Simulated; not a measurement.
Q: The mean radii <r> (bohr) of the occupied orbitals of an atom or ion are listed with their occupations. Method: scalar-relativistic Kohn-Sham, PBE, spin-unpolarised, spherical densities, point nucleus; computed with a radial shooting solver on a logarithmic mesh with Libxc functionals.

| orbital | occ. | <r> |
|---|---|---|
| 1s | 2 | 0.01503 |
| 2s | 2 | 0.06322 |
| 2p | 6 | 0.05800 |
| 3s | 2 | 0.1631 |
| 3p | 6 | 0.1660 |
| 3d | 10 | 0.1506 |
| 4s | 2 | 0.3565 |
| 4p | 6 | 0.3816 |
| 4d | 10 | 0.3987 |
| 4f | 14 | 0.4071 |
| 5s | 2 | 0.7686 |
| 5p | 6 | 0.8703 |
| 5d | 10 | 1.073 |
| 6s | 2 | 1.806 |
| 6p | 4 | 2.246 |

Name the element and its charge.

A: Z = 86, radon, charge +2: Rn2+ in [Hg] 6p4. The 1s radius gives Z: for a bare nucleus <r> = (2 gamma + 1)/(2Z) with gamma = sqrt(1 - (Z/c)^2), 0.01487 bohr for Z = 86, and screening makes it slightly larger (0.01503 here). The occupations add up to 84, and the charge is Z minus that.

Timing: the calculation behind this took 0.26 s on one thread (processor not recorded).
